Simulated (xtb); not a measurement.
H₂Al₂Br₄, singlet, from a rough starting geometry (GFN-xTB shapes and energies of metal compounds can be far from the true ones); GFN2-xTB (xtb 6.7.1).

xtb was given this input:
```
$ xtb mol.xyz --gfn 2 --opt vtight --json

# file mol.xyz
8

Al     1.33142205     0.01750429     0.02896221
Al    -1.31910225     0.04106161    -0.02655469
H      0.02726075     1.17300497     0.05181826
Br     2.18303327     0.00231862     2.02181593
Br     2.16699249    -0.02669494    -2.02240747
H      0.01491724    -1.20598250    -0.01733545
Br    -2.22125800     0.01111074     2.03391091
Br    -2.20979410    -0.02717706    -2.08150665
```

It wrote (shortened):

```
   ID    Z sym.   atoms
    1   13 Al     1, 2
    2    1 H      3, 6
    3   35 Br     4, 5, 7, 8

           -------------------------------------------------
          |                Calculation Setup                |
           -------------------------------------------------

molecular fragmentation (1/2 indicates fragments):
11111112
# atoms in fragment 1/2:     7     1
 fragment masses (1/2) :      295.69       79.90
CMA distance (Bohr)    :   7.242
constraining FC (au)   :  0.0500

           -------------------------------------------------
          |                 G F N 2 - x T B                 |
           -------------------------------------------------

          ...................................................
          :                      SETUP                      :
          :.................................................:
          :  # basis functions                  62          :
          :  # atomic orbitals                  56          :
          :  # shells                           20          :
          :  # electrons                        36          :
          :  max. iterations                   250          :
          :  Hamiltonian                  GFN2-xTB          :
          :  restarted?                      false          :
          :  GBSA solvation                  false          :
          :  PC potential                    false          :
          :  electronic temp.          300.0000000     K    :
          :  accuracy                    1.0000000          :
          :  -> integral cutoff          0.2500000E+02      :
          :  -> integral neglect         0.1000000E-07      :
          :  -> SCF convergence          0.1000000E-05 Eh   :
          :  -> wf. convergence          0.1000000E-03 e    :
          :  Broyden damping             0.4000000          :
          :  net charge                          0          :
          :  unpaired electrons                  0          :
          ...................................................

 iter      E             dE          RMSdq      gap      omega  full diag
   1    -19.7195788 -0.197196E+02  0.131E+01    5.31       0.0  T
   2    -19.8284621 -0.108883E+00  0.111E+01    4.52       1.0  T
   3    -19.8513130 -0.228508E-01  0.382E+00    4.82       1.0  T
   4    -19.8558924 -0.457941E-02  0.453E+00    4.35       1.0  T
   5    -19.8440901  0.118023E-01  0.347E+00    4.87       1.0  T
[...]
 * total energy  :   -19.7963564 Eh     change       -0.7402967E-09 Eh
 * total energy  :   -19.7969585 Eh     change       -0.6020332E-03 Eh
 * total energy  :   -19.7984100 Eh     change       -0.1451519E-02 Eh
 * total energy  :   -19.7983588 Eh     change        0.5120855E-04 Eh
 * total energy  :   -19.7986003 Eh     change       -0.2414886E-03 Eh
 * total energy  :   -19.7985851 Eh     change        0.1521505E-04 Eh
 * total energy  :   -19.7986052 Eh     change       -0.2010036E-04 Eh
 * total energy  :   -19.7986023 Eh     change        0.2851445E-05 Eh
 * total energy  :   -19.7986079 Eh     change       -0.5618857E-05 Eh
 * total energy  :   -19.7986079 Eh     change        0.4686703E-07 Eh
 * total energy  :   -19.7986085 Eh     change       -0.5936287E-06 Eh
 * total energy  :   -19.7986085 Eh     change       -0.2465537E-08 Eh
   *** GEOMETRY OPTIMIZATION CONVERGED AFTER 12 ITERATIONS ***
         :: total energy             -19.798608483687 Eh    ::
[...]
     1  13 Al       3.858     0.412    92.412    19.589
     2  13 Al       3.859     0.412    92.413    19.589
     3   1 H        1.407    -0.157     8.017     4.420
     4  35 Br       0.794    -0.127   188.146    22.115
     5  35 Br       0.794    -0.127   188.142    22.114
     6   1 H        1.407    -0.157     8.022     4.422
     7  35 Br       0.794    -0.127   188.147    22.115
     8  35 Br       0.794    -0.127   188.142    22.114

 Mol. C6AA /au·bohr⁶  :       6278.344539
 Mol. C8AA /au·bohr⁸  :     408939.370616
 Mol. α(0) /au        :        136.478039

Wiberg/Mayer (AO) data.
largest (>0.10) Wiberg bond orders for each atom

 ---------------------------------------------------------------------------
     #   Z sym  total        # sym  WBO       # sym  WBO       # sym  WBO
 ---------------------------------------------------------------------------
     1  13 Al   3.854 --     5 Br   1.311     4 Br   1.311     3 H    0.447
                             6 H    0.446     2 Al   0.220
     2  13 Al   3.854 --     8 Br   1.311     7 Br   1.311     6 H    0.447
                             3 H    0.446     1 Al   0.220
     3   1 H    0.975 --     1 Al   0.447     2 Al   0.446
     4  35 Br   1.467 --     1 Al   1.311
     5  35 Br   1.467 --     1 Al   1.311
     6   1 H    0.975 --     2 Al   0.447     1 Al   0.446
     7  35 Br   1.467 --     2 Al   1.311
     8  35 Br   1.467 --     2 Al   1.311
 ---------------------------------------------------------------------------

Topologies differ in total number of bonds
Writing topology from bond orders to xtbtopo.mol

molecular dipole:
                 x           y           z       tot (Debye)
 q only:        0.000       0.001      -0.002
   full:        0.000       0.001      -0.001       0.004
molecular quadrupole (traceless):
                xx          xy          yy          xz          yz          zz
 q only:        1.167       0.009       3.982       0.025      -0.025      -5.149
  q+dip:        1.021       0.046      17.745       0.076      -0.098     -18.766
   full:        1.610       0.056      20.894       0.092      -0.118     -22.504

optimized geometry written to: xtbopt.xyz

           -------------------------------------------------
          | TOTAL ENERGY              -19.798608483687 Eh   |
          | GRADIENT NORM               0.000113591162 Eh/α |
          | HOMO-LUMO GAP               4.543368855154 eV   |
           -------------------------------------------------
```
